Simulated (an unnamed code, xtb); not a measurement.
Pulling on the Ge1–H2 bond in CH4Ge (SMILES [CH3][GeH]) (multiplicity 1 held, fragments rigid). Energies count from the point at 1.605 Å.
Geometry at that point (charge 0, multiplicity 1):
```xyz
6

Ge    -0.2642    -0.2022     0.3135
H     -1.2833    -0.5777    -0.8688
C      1.0068     0.7263    -0.9321
H      1.8767     1.1303    -0.4165
H      0.4830     1.5360    -1.4499
H      1.3361     0.0253    -1.7055
```

```json
[
 {"level": "GFN2-xTB", "energy at R = 5.138 Å (kJ/mol)": "359.5", "cost": "-"},
 {"level": "R-HF/cc-pVDZ", "energy at R = 5.138 Å (kJ/mol)": "590.4", "cost": "-"},
 {"level": "U-HF/cc-pVDZ", "energy at R = 5.138 Å (kJ/mol)": "220.0", "cost": "-"},
 {"level": "R-MP2/cc-pVDZ", "energy at R = 5.138 Å (kJ/mol)": "419.2", "cost": "-"},
 {"level": "U-MP2/cc-pVDZ", "energy at R = 5.138 Å (kJ/mol)": "266.4", "cost": "-"},
 {"level": "R-SCS-MP2/cc-pVDZ", "energy at R = 5.138 Å (kJ/mol)": "386.2", "cost": "-"},
 {"level": "U-SCS-MP2/cc-pVDZ", "energy at R = 5.138 Å (kJ/mol)": "273.5", "cost": "-"},
 {"level": "R-CCSD/cc-pVDZ", "energy at R = 5.138 Å (kJ/mol)": "323.0", "cost": "-"},
 {"level": "U-CCSD/cc-pVDZ", "energy at R = 5.138 Å (kJ/mol)": "288.2", "cost": "-"},
 {"level": "R-CCSD(T)/cc-pVDZ", "energy at R = 5.138 Å (kJ/mol)": "219.5", "cost": "-"},
 {"level": "U-CCSD(T)/cc-pVDZ", "energy at R = 5.138 Å (kJ/mol)": "289.9", "cost": "-"},
 {"level": "R-CCSDT/cc-pVDZ", "energy at R = 5.138 Å (kJ/mol)": "292.2", "cost": "-"},
 {"level": "R-CCSDT(Q)/cc-pVDZ", "energy at R = 5.138 Å (kJ/mol)": "288.1", "cost": "-"},
 {"level": "CASSCF(2,2)/cc-pVDZ", "energy at R = 5.138 Å (kJ/mol)": "265.5", "cost": "-"},
 {"level": "SC-NEVPT2 on CASSCF(2,2)/cc-pVDZ", "energy at R = 5.138 Å (kJ/mol)": "275.8", "cost": "×1"},
 {"level": "FIC-NEVPT4(SD) on CASSCF(2,2)/cc-pVDZ", "energy at R = 5.138 Å (kJ/mol)": "285.4", "cost": "×1"},
 {"level": "FIC-MRCISD on CASSCF(2,2)/cc-pVDZ", "energy at R = 5.138 Å (kJ/mol)": "287.2", "cost": "-"},
 {"level": "FIC-MRCISD+Q on CASSCF(2,2)/cc-pVDZ", "energy at R = 5.138 Å (kJ/mol)": "289.8", "cost": "×1"}
]
```

The rows run from 219.5 (R-CCSD(T)/cc-pVDZ) to 590.4 kJ/mol (R-HF/cc-pVDZ). In cc-pVDZ the value moves R-HF 590.4, R-MP2 419.2, R-CCSD 323.0, R-CCSD(T) 219.5, a shift of -370.9 from R-HF to R-CCSD(T). At this distance coupled cluster on a closed-shell reference breaks down: R-CCSD ends too high and R-CCSD(T) falls far too low (FIC-MRCISD+Q gives 289.8), which is a failure of the method and not the bond's true energy.

Restricted levels (R-, RO-) in cc, def2 and unpolarised 6-31G sets keep to the state of the molecule at rest. U- levels take the lowest unrestricted solution at each point, which mixes spins at long bonds. Active spaces are followed from a long bond inwards. Levels need not reach the same state.

Cores are frozen in the correlated methods. Filled d and f shells under p-block atoms count as core.

Doubts at one or more of the structures used: a restricted determinant that unrestricted orbitals would lower (R-HF/cc-pVDZ, R-MP2/cc-pVDZ, R-SCS-MP2/cc-pVDZ, R-CCSD/cc-pVDZ, R-CCSD(T)/cc-pVDZ, R-CCSDT/cc-pVDZ, R-CCSDT(Q)/cc-pVDZ); a spin-contaminated determinant (U-HF/cc-pVDZ, U-MP2/cc-pVDZ, U-SCS-MP2/cc-pVDZ, U-CCSD/cc-pVDZ, U-CCSD(T)/cc-pVDZ); other coupled-cluster roots lie near (R-CCSD/cc-pVDZ, R-CCSD(T)/cc-pVDZ, R-CCSDT/cc-pVDZ, R-CCSDT(Q)/cc-pVDZ); T1 above 0.05 (R-CCSD/cc-pVDZ, U-CCSD/cc-pVDZ, R-CCSD(T)/cc-pVDZ, U-CCSD(T)/cc-pVDZ, R-CCSDT/cc-pVDZ, R-CCSDT(Q)/cc-pVDZ).

Programs: unnamed code; xtb for the GFN methods.  The GFN methods have no spin term and hold the electronic entropy of 300 K.

Costs are rough ratios of core time to FIC-NEVPT4(SD) on CASSCF(2,2)/cc-pVDZ (about 2.4 s over the structures, on one shared machine); a dash marks a level with no comparable run of its own.
